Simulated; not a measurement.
All-electron atom: Eu62+ in 1s1. Method: scalar-relativistic Kohn-Sham, PBE, spin-polarised, spherical densities, finite nucleus; open shells are filled with parallel spins first (spin-orbit coupling, left out, can overturn this in heavy ions); Fermi nuclear charge, rms radius 5.1115 fm; computed with a radial shooting solver on a logarithmic mesh with Libxc functionals.

Radial electron density D(r) = 4 pi r^2 rho(r):

r (bohr),D(r) (e/bohr)
0.001535,3.415
0.00186,4.610
0.002254,6.170
0.002709,8.078
0.003283,10.57
0.003946,13.48
0.004781,17.06
0.005747,20.94
0.006963,25.27
0.00837,29.34
0.01014,33.00
0.01229,35.41
0.01477,35.91
0.0179,34.06
0.02151,29.95
0.02607,23.73
0.03133,16.96
0.03796,10.35
0.04563,5.467
0.05529,2.281
0.067,0.7363
0.08053,0.1861
0.09758,0.03069
0.1173,0.003570
0.1421,0.0002216

D(r) has 1 maximum, at r = 0.0141 bohr.

Timing: the calculation behind this took 0.05 s (wall time) on one thread (processor not recorded).
